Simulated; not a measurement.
Coupled-cluster diagnostics for Ge(SiH3)Me3 (C₃H₁₂GeSi).

Geometry of the singlet (PBE0-D4/def2-SVP):

```xyz
17

C    -1.8711    0.7068    0.1017
C     0.8081    0.8304   -1.6340
C     0.9716    0.8036    1.5561
Ge   -0.0045    0.1175    0.0010
Si    0.0889   -2.2710   -0.0233
H    -0.7190   -2.8315   -1.1543
H    -0.4498   -2.8449    1.2520
H     1.4981   -2.7551   -0.1837
H    -1.9180    1.8066    0.1164
H    -2.3552    0.3289    1.0143
H    -2.4436    0.3487   -0.7666
H     0.7640    1.9303   -1.6270
H     0.2775    0.4698   -2.5276
H     1.8627    0.5279   -1.7130
H     2.0273    0.4962    1.5262
H     0.5302    0.4320    2.4926
H     0.9329    1.9037    1.5689
```

Correlated methods freeze 17 core orbitals; core or outer-core shells of Ge are correlated, in sets that lack core-valence functions. Another isomer (singlet) lies 0.42 eV lower at PBE0-D4/def2-TZVP; other spin states weren't run for this one.

Task: Estimate the CCSD(T) correlation energy, the shares of MP2 and (T), T1 and the reference's ⟨S²⟩ for: charge 0, singlet, own geometry in def2-SVP; and the rough time on 4 threads of Arm Neoverse V1 on a shared host.

Result: 
```tsv
state	basis	correlation (eV)	MP2 share (%)	(T) share (%)	T1	⟨S²⟩ (pure)	wall time
charge 0, singlet, own geometry	def2-SVP	-23.798	89.1	2.8	0.009	0.00 (0.00)	31 s
```
Customary marks for T1 are 0.02 (closed shells), 0.045 (open shells) and about 0.05 (3d metals). T1 stays under 0.02 throughout.
